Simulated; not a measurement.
All-electron atom: V XII in [Ne] 3s2. Calculated with a radial shooting solver on a logarithmic mesh with Libxc functionals: non-relativistic Kohn-Sham, PBE, spin-polarised, spherical densities, point nucleus.

Normalised radial functions P(r) = r R(r), r in bohr:

r	1s	2p
0.002731	0.5546	0.0027
0.003055	0.6157	0.0034
0.003417	0.6829	0.0042
0.003821	0.7568	0.0053
0.004274	0.8377	0.0066
0.004781	0.9261	0.0082
0.00539	1.0297	0.0103
0.006029	1.1349	0.0128
0.006744	1.2487	0.0159
0.007543	1.3713	0.0197
0.008437	1.5026	0.0244
0.009437	1.6425	0.0302
0.01056	1.7906	0.0373
0.01181	1.9461	0.0459
0.01321	2.1080	0.0566
0.01477	2.2746	0.0695
0.01652	2.4442	0.0853
0.01848	2.6139	0.1044
0.02067	2.7808	0.1274
0.02312	2.9409	0.1551
0.02586	3.0899	0.1881
0.02892	3.2226	0.2274
0.03261	3.3406	0.2775
0.03648	3.4220	0.3327
0.0408	3.4694	0.3968
0.04563	3.4775	0.4708
0.05104	3.4413	0.5553
0.05709	3.3573	0.6506
0.06386	3.2238	0.7568
0.07142	3.0413	0.8732
0.07989	2.8131	0.9986
0.08936	2.5454	1.1308
0.09995	2.2476	1.2669
0.1118	1.9314	1.4024
0.125	1.6102	1.5324
0.1399	1.2980	1.6506
0.1564	1.0078	1.7499
0.175	0.7505	1.8230
0.1973	0.5197	1.8643
0.2207	0.3494	1.8622
0.2468	0.2216	1.8170
0.2761	0.1318	1.7277
0.3088	0.0729	1.5970
0.3454	0.0372	1.4306
0.3863	0.0174	1.2382
0.4321	0.0073	1.0316
0.4833	0.0028	0.8241
0.5406	0.0009	0.6282
0.6046	0.0003	0.4548
0.6763	0.0001	0.3109
0.7564	0.0000	0.1994
0.8461	0.0000	0.1190
0.9464	0.0000	0.0655
1.059	0.0000	0.0329
1.193	0.0000	0.0141
1.335	0.0000	0.0057
1.493	0.0000	0.0020
1.67	0.0000	0.0006
1.868	0.0000	0.0002
2.089	0.0000	0.0000
2.337	0.0000	0.0000
2.614	0.0000	0.0000

1s: eigenvalue -5618.6 eV, 0 radial nodes, <r> = 0.0670 bohr, 90 % of the charge inside 0.119 bohr. 2p: eigenvalue -781.12 eV, 0 radial nodes, <r> = 0.271 bohr, 90 % of the charge inside 0.444 bohr.

Time and hardware: the run behind this took 0.07 s (wall time) on one thread (processor not recorded).
